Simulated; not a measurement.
All-electron atom: B I in [He] 2s2 2p1. Method: Dirac Kohn-Sham, PBEsol, spin-unpolarised, spherical densities, finite nucleus; open shells fill j = l - 1/2 first; Fermi nuclear charge, rms radius 2.406 fm; computed with a radial shooting solver on a logarithmic mesh with Libxc functionals.

Unscreened Slater integrals over Kohn-Sham orbitals (eV). Large and small components are both included. Empty in this configuration: 2p3/2.

integral          value
F0(2p1/2,2p1/2)  10.983
F0(2p1/2,2s1/2)  11.737
G1(2p1/2,2s1/2)  7.2020
F0(2p1/2,1s1/2)  16.026
G1(2p1/2,1s1/2)  1.2403
F0(2p1/2,2p3/2)  10.980
G2(2p1/2,2p3/2)  4.8967
F0(2s1/2,2s1/2)  12.642
F0(2s1/2,1s1/2)  17.926
G0(2s1/2,1s1/2)  1.1927
F0(2s1/2,2p3/2)  11.734
G1(2s1/2,2p3/2)  7.2004
F0(1s1/2,1s1/2)  77.851
F0(1s1/2,2p3/2)  16.018
G1(1s1/2,2p3/2)  1.2389
F0(2p3/2,2p3/2)  10.978
F2(2p3/2,2p3/2)  4.8961

Timing: the run behind this took 0.07 s of wall time on one thread of Arm Neoverse N1. The host was shared with other jobs, which can slow a run.
